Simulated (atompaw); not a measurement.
## Varying the PAW (atompaw) potential for Zn (Z = 30)

Base potential:

| Property | Result |
| --- | --- |
| Element | zinc (Zn) |
| Generator | atompaw 4.2.0.5 |
| Type | PAW |
| Functional | LDA (PW92) |
| Relativity | scalar-relativistic |
| Frozen core | [Ar] |
| Valence charge | 12 |
| Reference configuration | 3d10 4s1.75 4p0.25 |
| Partial waves | 4s (bound): rc 2.30 bohr; 4s channel at 0.05 Ry: rc 2.30 bohr; 4p (bound): rc 2.65 bohr; 4p channel at 2.5 Ry: rc 2.65 bohr; 3d (bound): rc 0.90 bohr; 3d channel at 1.45 Ry: rc 0.90 bohr |
| Local potential | ultrasoft scheme with l = 3 at 0 Ry, radius 1.85 bohr |
| Core correction | smooth core density matched at 2.30 bohr |
| Augmentation charge | sinc compensation charge, radius 2.60 bohr; PAW radius 2.65 bohr; waves and projectors: custom polynom vanderbiltortho |

Cutoffs, loose and tight: the cutoffs (Ry, on a coarse ladder) from which the occupation-weighted sum of valence levels, in a spherical-Bessel basis at the reference potential, stays within 10 and 1 mRy of its value at 400 Ry. They see the waves, projectors and local potential, not the compensation charge or the core. A dash means not determined.

A true bound ghost makes a file unfit for plane-wave use even where its test errors are small: the radial tests pick states by their node count and pass the ghost by.

```csv
change,outcome,"cutoff, loose","cutoff, tight",bound ghosts
base,generated,200 Ry,300 Ry,none
functional PBE,generated,200 Ry,300 Ry,none
core correction smooth core density matched at 2.02 bohr,generated,200 Ry,300 Ry,none
"local potential ultrasoft scheme with l = 3 at 0 Ry, radius 1.08 bohr",failed: atompaw: The overlap operator has at least one negative eigenvalue!,–,–,–
"all radii scaled by about 0.89 (s 2.04, p 2.34, d 0.80 bohr); local potential ultrasoft scheme with l = 3 at 0 Ry, radius 1.64 bohr; augmentation sinc compensation charge, radius 2.30 bohr; PAW radius 2.34 bohr; waves and projectors: custom polynom vanderbiltortho; core correction smooth core density matched at 2.04 bohr",generated,260 Ry,over 300 Ry,s
wave 4s channel at 0.05 Ry: rc 2.30 bohr becomes 4s channel at 0.04 Ry: rc 2.30 bohr,generated,200 Ry,300 Ry,none
"augmentation sinc compensation charge, radius 1.16 bohr; PAW radius 2.65 bohr; waves and projectors: custom polynom vanderbiltortho",generated,200 Ry,300 Ry,none
"local potential troulliermartins scheme with l = 3 at 0 Ry, radius 1.85 bohr",failed: atompaw: The overlap operator has at least one negative eigenvalue!,–,–,–
"augmentation sinc compensation charge, radius 2.60 bohr; PAW radius 2.65 bohr; waves and projectors: custom rrkj vanderbiltortho",generated,200 Ry,300 Ry,none
wave 4s channel at 0.05 Ry: rc 2.30 bohr becomes 4s channel at 0.05 Ry: rc 1.86 bohr,failed: atompaw: The overlap operator has at least one negative eigenvalue!,–,–,–
wave 3d (bound): rc 0.90 bohr becomes 3d (bound): rc 1.98 bohr,generated,30 Ry,50 Ry,none
reference 3d10 4s1 4p1,generated,200 Ry,300 Ry,none
```

(1) What comes out with this change to the base: core [Ne], valence charge 20; reference 3s2 3p6 3d10 4s2 4p0; waves now 3s (bound): rc 0.95 bohr; 4s (bound): rc 1.05 bohr; 3p (bound): rc 1.10 bohr; 4p (bound): rc 1.25 bohr; 3d (bound): rc 1.15 bohr; 3d channel at 0.05 Ry: rc 1.25 bohr; local potential ultrasoft scheme with l = 3 at 0 Ry, radius 0.95 bohr; core correction smooth core density matched at 1.15 bohr; augmentation sinc compensation charge, radius 0.95 bohr; PAW radius 1.25 bohr; waves and projectors: custom polynom vanderbiltortho?

Results:

(1) outcome: generated; cutoff, loose: 120 Ry; cutoff, tight: 200 Ry; bound ghosts: none.

Run times: 13 timed runs behind this (3 unconverged or failed) lasted 9.8 to 11 s of wall time each (median 10 s), on one thread (processor not recorded).
